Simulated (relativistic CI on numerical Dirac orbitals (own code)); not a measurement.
## Level scheme of Fm⁷⁶⁺

These numbers are calculated, not measured: Dirac-Coulomb-Breit CI, separate exchange-only KLI orbitals for each configuration, QED by a radiative potential, unscaled Slater integrals (own radial code, finite nucleus).

CI space (outside the closed core [Ne]): 3s2.3p6.3d6, 3s2.3p5.3d7, 3s2.3p4.3d8, 3s.3p6.3d7, 3p6.3d8, 3s.3p5.3d8, 3s2.3p6.3d5.4s, 3s2.3p6.3d5.4p, 3s2.3p4.3d7.4s, 3s2.3p6.3d5.4d, 3s2.3p5.3d6.4s, 3s2.3p6.3d5.4f, 3s2.3p6.3d4.4s2, 3s.3p6.3d6.4s, 3s2.3p6.3d5.5s, 3s2.3p5.3d5.4s2. Levels of other configurations are missing.

The lowest level is 3s2.3p6.3d6 3F_4, with 43 % of that term; Hund's rules for 3s2.3p6.3d6 give 5D with J = 4, of which the calculation keeps J, while another term leads.

```
No.  Configuration  Term  J   E (eV)   %  Lifetime (s)   jj configuration (%)
  1    3s2.3p6.3d6    3F  4    0.000  43                        3d5/2^2 (100)
  2    3s2.3p6.3d6    3P  2   13.179  35      1.14e+01           3d5/2^2 (99)
  3    3s2.3p6.3d6    3P  0   44.398  59      3.95e-02           3d5/2^2 (99)
  4    3s2.3p6.3d6    5D  4  281.258  47      4.15e-09  3d3/2^3 3d5/2^3 (100)
  5    3s2.3p6.3d6    5D  3  281.814  52      3.53e-09  3d3/2^3 3d5/2^3 (100)
  6    3s2.3p6.3d6    5D  1  289.847  39      3.04e-09  3d3/2^3 3d5/2^3 (100)
  7    3s2.3p6.3d6    3H  6  290.529  62      6.74e-05  3d3/2^3 3d5/2^3 (100)
  8    3s2.3p6.3d6    3G  5  291.688  63      1.96e-08  3d3/2^3 3d5/2^3 (100)
  9    3s2.3p6.3d6    3F  2  304.280  46      6.78e-09   3d3/2^3 3d5/2^3 (99)
 10    3s2.3p6.3d6    3D  3  306.319  35      1.28e-08  3d3/2^3 3d5/2^3 (100)
 11    3s2.3p6.3d6    3P  0  318.807  52      1.70e-06   3d3/2^3 3d5/2^3 (99)
 12    3s2.3p6.3d6    1G  4  327.704  51      5.29e-07  3d3/2^3 3d5/2^3 (100)
 13    3s2.3p6.3d6    3F  3  330.878  59      1.86e-08  3d3/2^3 3d5/2^3 (100)
 14    3s2.3p6.3d6    3P  1  331.059  76      8.44e-09  3d3/2^3 3d5/2^3 (100)
 15    3s2.3p6.3d6    1D  2  331.725  32      6.21e-08   3d3/2^3 3d5/2^3 (99)
 16    3s2.3p6.3d6    5D  2  570.321  66      1.83e-09  3d3/2^2 3d5/2^4 (100)
 17    3s2.3p6.3d6    5D  0  574.028  68      1.63e-09  3d3/2^2 3d5/2^4 (100)
 18    3s2.3p6.3d6    3H  4  576.518  42      2.44e-09  3d3/2^2 3d5/2^4 (100)
 19    3s2.3p6.3d6    5D  3  581.561  39      2.51e-09   3d3/2^2 3d5/2^4 (99)
 20    3s2.3p6.3d6    3H  5  582.164  63      3.96e-09  3d3/2^2 3d5/2^4 (100)
 21    3s2.3p6.3d6    1I  6  585.175  62      7.30e-09  3d3/2^2 3d5/2^4 (100)
 22    3s2.3p6.3d6    3F  3  594.455  42      3.57e-09  3d3/2^2 3d5/2^4 (100)
 23    3s2.3p6.3d6    3D  1  596.453  51      2.93e-09   3d3/2^2 3d5/2^4 (99)
 24    3s2.3p6.3d6    1G  4  597.638  47      5.32e-09  3d3/2^2 3d5/2^4 (100)
 25    3s2.3p6.3d6    3F  2  601.369  35      4.58e-09  3d3/2^2 3d5/2^4 (100)
 26    3s2.3p6.3d6    3F  2  620.055  63      2.93e-09  3d3/2^2 3d5/2^4 (100)
 27    3s2.3p6.3d6    3F  4  627.287  63      4.90e-09  3d3/2^2 3d5/2^4 (100)
 28    3s2.3p6.3d6    1D  2  652.314  70      5.98e-09   3d3/2^2 3d5/2^4 (99)
 29    3s2.3p6.3d6    1S  0  680.925  75      4.89e-09   3d3/2^2 3d5/2^4 (99)
 30    3s2.3p5.3d7   5G°  6  767.620  55      1.48e-11   3p3/2^3 3d5/2^3 (99)
 31    3s2.3p5.3d7   3G°  5  783.026  46      9.14e-13  3p3/2^3 3d5/2^3 (100)
 32    3s2.3p5.3d7   3P°  0  785.423  60      1.44e-11  3p3/2^3 3d5/2^3 (100)
 33    3s2.3p5.3d7   3D°  3  786.962  50      1.90e-12   3p3/2^3 3d5/2^3 (99)
 34    3s2.3p5.3d7   3P°  2  808.375  34      2.07e-12   3p3/2^3 3d5/2^3 (99)
 35    3s2.3p5.3d7   3F°  4  809.137  56      9.21e-12   3p3/2^3 3d5/2^3 (99)
 36    3s2.3p5.3d7   3P°  2  826.905  34      3.10e-13   3p3/2^3 3d5/2^3 (99)
 37    3s2.3p5.3d7   3F°  4  835.057  43      1.71e-13   3p3/2^3 3d5/2^3 (99)
 38    3s2.3p5.3d7   3D°  3  837.655  50      5.06e-13   3p3/2^3 3d5/2^3 (99)
 39    3s2.3p5.3d7   3D°  3  854.439  40      1.28e-13   3p3/2^3 3d5/2^3 (99)
 40    3s2.3p5.3d7   1P°  1  856.541  30      2.86e-13   3p3/2^3 3d5/2^3 (99)
 41    3s2.3p6.3d6    3P  1  868.211  55      1.27e-09    3d3/2 3d5/2^5 (100)
 42    3s2.3p5.3d7   3P°  1  876.000  33      1.26e-13   3p3/2^3 3d5/2^3 (98)
 43    3s2.3p6.3d6    1G  4  883.653  32      1.94e-09    3d3/2 3d5/2^5 (100)
 44    3s2.3p6.3d6    1D  2  893.619  25      1.97e-09     3d3/2 3d5/2^5 (99)
 45    3s2.3p6.3d6    3F  3  897.300  35      2.02e-09    3d3/2 3d5/2^5 (100)
```

Energies count from the lowest computed level; ° marks odd parity; lifetimes are radiative, by E1, M1, E2, M2, E3 decay to levels of this space only. Filled j subshells are mostly left out of the jj labels.

The mean weight of the leading LS term, summed over parents, in these 45 levels is 49 %, and that of the leading jj configuration (from the same eigenvectors) 99 %, so jj coupling describes them better and the LS labels are nominal.

At this charge energies of transitions that change n are usually good to better than 1 %, and those within a shell (Δn = 0) to a few per cent.

LS names give the leading component of a level, which can be under half, so a name can repeat, a term be missing and a line seem to break the LS rules.

The run behind this took 1.7 s of wall time on one thread (processor not recorded).
